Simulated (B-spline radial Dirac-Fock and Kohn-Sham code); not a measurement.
**X-ray scattering factor of Cr⁺**

System: the Cr⁺ ion, configuration [Ar] 3d5, inside a Watson sphere of charge -1 and radius 2.2 Å (a model of the Madelung potential; inside it an electron's potential energy is raised by 6.5 eV).

Input file task.json (cfg lists n, l and occupation; rrms is the nuclear radius in fm):

```json
{"items": [{
  "Z": 24,
  "q": 1,
  "cfg": [[1, 0, 2], [2, 0, 2], [2, 1, 6], [3, 0, 2], [3, 1, 6], [3, 2, 5]],
  "A": 52,
  "rrms": 3.6452,
  "watson": [-1, 2.2],
  "do": ["scatter"],
  "s": [0.0, 0.06, 0.07, 0.09, 0.11, 0.14, 0.18, 0.23, 0.29, 0.37, 0.46, 0.59, 0.74, 0.94, 1.19, 1.5, 1.9, 2.4, 3.03, 3.83, 4.84, 6.13, 7.75],
  "pz": [0, 0.1, 0.2, 0.3, 0.4, 0.5, 0.6, 0.8, 1.0, 1.2, 1.4, 1.6, 1.8, 2.0, 2.5, 3.0, 4.0, 5.0, 7.0, 10.0, 15.0, 20.0, 30.0, 40.0, 60.0, 100.0],
  "hv_scatter": [2000, 5000, 8047.8, 20000, 30000, 100000, 200000, 500000]
}]}
```

Launch: `python xray_run.py task.json out`

Level of theory: configuration-average Dirac-Fock orbitals; a radial finite-basis atomic code. f₀ is the Fourier transform of the spherical electron density, S the Waller-Hartree incoherent function, and s = sin θ/λ.

```
s (Å⁻¹)      f₀       S
      0  23.000   0.000
   0.06  22.443   0.689
   0.07  22.251   0.915
   0.09  21.798   1.430
   0.11  21.267   2.001
   0.14  20.362   2.906
   0.18  19.031   4.114
   0.23  17.307   5.536
   0.29  15.316   7.086
   0.37  12.984   8.917
   0.46  10.909  10.684
   0.59   8.867  12.717
   0.74   7.493  14.405
   0.94   6.427  15.949
   1.19   5.411  17.357
    1.5   4.225  18.703
    1.9   2.970  19.918
    2.4   2.012  20.824
   3.03   1.462  21.464
   3.83   1.171  21.966
   4.84   0.946  22.384
   6.13   0.701  22.697
   7.75   0.462  22.878
```

f₀ starts at the number of electrons, 23, and has fallen to half at s ≈ 0.43 Å⁻¹. The sum of ⟨r²⟩ over the electrons is 21.79 bohr².

Values without a named source are computed, but for edge energies of neutral atoms, which are taken from tables.
